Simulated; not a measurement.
Ideal-gas functions of CH$_{4}$ClFOSn, SMILES `[OH][SnH]([Cl])[CH2]F` at 298.15 K and 1 bar, from a frequency run at PBE0-D4/def2-TZVP.

Molar mass 205.2 g/mol, point group C1 (symmetry number 1), electronic degeneracy 1, moments of inertia 165.227, 340.894, 444.021 u Å². Harmonic wavenumbers (cm⁻¹, unscaled): 22, 96, 118, 122, 192, 242, 367, 510, 564, 582, 635, 751, 847, 1071, 1247, 1276, 1470, 1958, 3068, 3140, 3893.

Use S(trans) = R[1.5 ln M + 2.5 ln T − 1.1517]; rotational temperatures θ = 24.2544 K / I; S(rot) = R[ln(√π/σ · √(T³/θAθBθC)) + 1.5]; for each mode x = 1.438777 ν̃/T, S = R[x/(eˣ − 1) − ln(1 − e⁻ˣ)] and H = RT x/(eˣ − 1); 1 cm⁻¹ = 0.0119627 kJ/mol; R = 8.31446 J/(mol·K).

Task: By hand: the entropy, in J/(mol·K).

Result: Translation 175.3. Rotation: θ = 0.1468, 0.0711, 0.0546 K, giving 119.3. Vibration, mode by mode: 26.97, 14.79, 13.11, 12.84, 9.24, 7.48, 4.57, 2.65, 2.16, 2.02, 1.65, 1.05, 0.72, 0.29, 0.14, 0.13, 0.06, 0.01, 0.00, 0.00, 0.00, in all 99.9. Electronic 0.0. Sum 394.5 J/(mol·K).

Task: By hand: H − E and G − E in kJ/mol, counted from the electronic energy.

Result: Zero-point energy ½ × 22171 × 0.0119627 = 132.6; thermal vibration 14.1; translation, rotation and pV give 4 RT = 9.9. H − E = 156.6 kJ/mol, and G − E = 156.6 − 298.15 × 394.5/1000 = 39.0 kJ/mol.

Vibration gives 25 % of the entropy, 67.7 J/(mol·K) of it from the modes under 150 cm⁻¹: soft modes count most, and the harmonic formula is weakest for them. The sum counts one conformer and one mirror image; others add a mixing term.

Wall times of runs on this molecule (9 atoms): PBE0-D4/def2-TZVP relaxation, 95 s; PBE0-D4/def2-TZVP vibrational analysis, 2.4 min. They ran on 4 threads of Arm Neoverse V2. The hosts were shared, so the times are rough. The program was a development build.
